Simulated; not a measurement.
Values are calculated unless marked as measured or tabulated.
All-electron atom: Fr in [Rn] 7s1.

Code: a radial shooting solver on a logarithmic mesh with Libxc functionals. Model: scalar-relativistic Kohn-Sham, LDA (Slater exchange, Perdew-Wang correlation), spin-unpolarised, spherical densities, finite nucleus; Fermi nuclear charge, rms radius 5.6951 fm.

Energy parts (eV):
total: -659493.44
kinetic: 758375.08
electron-nucleus: -1656205.19
Hartree: 249638.90
exchange-correlation: -11302.22

Orbitals (lengths in bohr, moments of r in powers of bohr; <r^-3> diverges for s and p1/2):
orbital  occ.  eigenvalue (eV)  <r^-3>      <r^2>
1s          2        -101232.0       -  0.0003060
2s          2        -18522.86       -   0.004605
2p          6        -15672.33   37560   0.004007
3s          2        -4568.930       -    0.02953
3p          6        -3765.173    8911    0.03105
3d         10        -3004.057    1039    0.02576
4s          2        -1104.457       -     0.1386
4p          6        -841.1818    2271     0.1600
4d         10        -555.2007   237.8     0.1766
4f         14        -244.5311   51.12     0.1864
5s          2        -221.6772       -     0.6283
5p          6        -143.5877   488.7     0.8069
5d         10         -57.7180   38.49      1.223
6s          2         -28.6597       -      3.470
6p          6         -12.3452   61.32      5.808
7s          1          -2.3318       -      33.06

The highest occupied level is 7s at -2.332 eV. Summed over all electrons, <r^2> = 99.32 bohr^2, which gives a Langevin (diamagnetic) susceptibility term of -78.7 x 10^-6 cm^3/mol. The electron density at the nucleus is 4.44e+06 e/bohr^3 (large components only). For comparison, the ionisation energy in NIST's Atomic Spectra Database is 4.073 eV (measured). In exact Kohn-Sham theory the highest level is minus the ionisation energy, but local and semilocal functionals leave it too shallow, through self-interaction and a potential that decays too fast; potentials with the right tail come closer. The density falls to 0.001 e/bohr^3 at r = 4.91 bohr.

Beside tabulated values, note that spin-unpolarised runs miss the spin-polarisation part of the exchange energy of open shells, and scalar-relativistic runs lack spin-orbit coupling.

Run time: the calculation behind this needed 0.21 s of wall time on one thread (processor not recorded).
